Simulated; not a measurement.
## Which is lower?

The two ends of one reaction step of CH₉NSi₂, singlet (PBE0-D4/def2-TZVP).

A:

```xyz
13
angstrom
Si -0.1185 0.5813 -0.1871
N 1.2743 1.4121 0.4165
C -1.3138 0.2824 1.2179
H -1.5928 1.2276 1.6893
H -0.7193 1.4856 -1.2092
Si 0.3711 -1.4685 -1.2373
H 1.8413 0.9702 1.1239
H 1.8610 1.9053 -0.2383
H -2.2210 -0.2088 0.8572
H -0.8683 -0.3619 1.9806
H 1.0332 -2.3994 -0.2765
H -0.8511 -2.1506 -1.7528
H 1.3040 -1.2752 -2.3841
```

B:

| atom | x (Å) | y (Å) | z (Å) |
| --- | --- | --- | --- |
| Si1 | -0.6804 | 0.2822 | -0.1551 |
| N2 | 1.0325 | 1.3862 | 0.4209 |
| C3 | -1.7059 | -0.0811 | 1.1716 |
| H4 | 0.6871 | 2.2053 | 0.9131 |
| H5 | -1.0383 | 1.3744 | -1.1079 |
| Si6 | 0.4420 | -1.5064 | -1.1477 |
| H7 | 1.5576 | 0.8308 | 1.0898 |
| H8 | 1.6582 | 1.6869 | -0.3232 |
| H9 | -2.4567 | 0.6043 | 1.5486 |
| H10 | -1.6134 | -1.0201 | 1.7052 |
| H11 | 0.4649 | -2.6680 | -0.2178 |
| H12 | -0.2113 | -1.9209 | -2.4185 |
| H13 | 1.8638 | -1.1737 | -1.4789 |

Computed with an electronic-structure code (basis: def2-TZVPP); correlated methods freeze the cores. B3LYP uses VWN-RPA correlation.

Which structure is lower at CCSD(T), and by how much? (To be estimated.)

By the calculation: A, by 222.6 kJ/mol (electronic energy, against the other). By their contacts, A is CH₉NSi₂ ([CH3][SiH]([NH2])[SiH3]) and B is CH₉NSi₂ ([CH2][SiH]([NH3])[SiH3]).

All methods give the same order:

```json
{"method": "SPW92", "E(B) − E(A) (kJ/mol)": "206.4"}
{"method": "PBE-D4", "E(B) − E(A) (kJ/mol)": "205.7"}
{"method": "BLYP-D4", "E(B) − E(A) (kJ/mol)": "206.9"}
{"method": "r2SCAN-D4", "E(B) − E(A) (kJ/mol)": "220.8"}
{"method": "B97M-V", "E(B) − E(A) (kJ/mol)": "219.9"}
{"method": "PBE0-D4", "E(B) − E(A) (kJ/mol)": "221.2"}
{"method": "B3LYP-D4", "E(B) − E(A) (kJ/mol)": "220.1"}
{"method": "r2SCAN0-D4", "E(B) − E(A) (kJ/mol)": "229.4"}
{"method": "BHLYP-D4", "E(B) − E(A) (kJ/mol)": "236.1"}
{"method": "CAM-B3LYP-D4", "E(B) − E(A) (kJ/mol)": "230.2"}
{"method": "wB97X-V", "E(B) − E(A) (kJ/mol)": "232.3"}
{"method": "wB97M-V", "E(B) − E(A) (kJ/mol)": "222.9"}
{"method": "B2PLYP", "E(B) − E(A) (kJ/mol)": "222.9"}
{"method": "PBE-QIDH", "E(B) − E(A) (kJ/mol)": "230.0"}
{"method": "RPA on PBE", "E(B) − E(A) (kJ/mol)": "220.3"}
{"method": "HF", "E(B) − E(A) (kJ/mol)": "253.0"}
{"method": "MP2", "E(B) − E(A) (kJ/mol)": "224.0"}
{"method": "CCSD", "E(B) − E(A) (kJ/mol)": "229.9"}
{"method": "CCSD(T)", "E(B) − E(A) (kJ/mol)": "222.6"}
```

T1 diagnostic: at most 0.014.

Labels in which every atom is bracketed show which atoms are joined, not bond orders.

For scale, one of the runs: CCSD(T)/def2-TZVPP, 272 basis functions, launched by `dft run in.yaml --threads 4 --pin off --events-out ev --progress --plain --max-ram 9574MiB`. Hardware: 4 CPU threads of an Arm Neoverse V2, shared host. Wall time 2.4 min; peak host memory 6.8 GiB.
